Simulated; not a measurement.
Reactions of `BCOC#N`.

Computed with an electronic-structure code on PBE0-D4/def2-TZVP structures; ΔE is electronic, products minus reactants. CBS: MP2 limit from def2 TZ/QZ plus the TZ coupled-cluster correction, frozen cores. This one scheme is used for every species. DFT in def2-TZVPP. Triplets are unrestricted, without spin–orbit coupling. Each species was taken in one conformer, which may not be the lowest. Close contacts that the SMILES don't draw, and that count in the energies: O···B 1.66 Å in `BC(=O)N=C`.

```
                                               reaction  ωB97X-V (kJ/mol)  MP2/CBS(def2) (kJ/mol)  HF/CBS(def2) (kJ/mol)  CCSD(T)/CBS(def2) (kJ/mol)
                        `BCOC#N` + H₂O → `N#COCO` + BH₃                63                      76                     53                          72
            `BCOC#N` + `BNCC=C` → `BN(B)CC=C` + `COC#N`               -92                    -101                    -93                         -97
`BCOC#N` + `N[SiH2][SiH3]` → `BN[SiH2][SiH3]` + `COC#N`              -134                    -139                   -134                        -138
                                 `BCOC#N` → `BC(=O)N=C`               -28                     -18                     19                         -22
                 `BCOC#N` → `BOC#N` + `[CH2]` (triplet)               292                     280                    130                         272
```

Largest T1 diagnostic: 0.018, for `BC(=O)N=C`.

Wall times of runs on species here (3 to 15 atoms): PBE0-D4/def2-TZVPP single point (12 runs), 0.2 to 7.5 s each; PBE0-D4/def2-TZVP vibrational analysis (11 runs), 0.8 s to 3.9 min each. They ran on 2 to 4 threads of various AMD EPYC, Arm Neoverse and Intel Xeon processors (where recorded). Some hosts were shared with other jobs. The program was a development build.
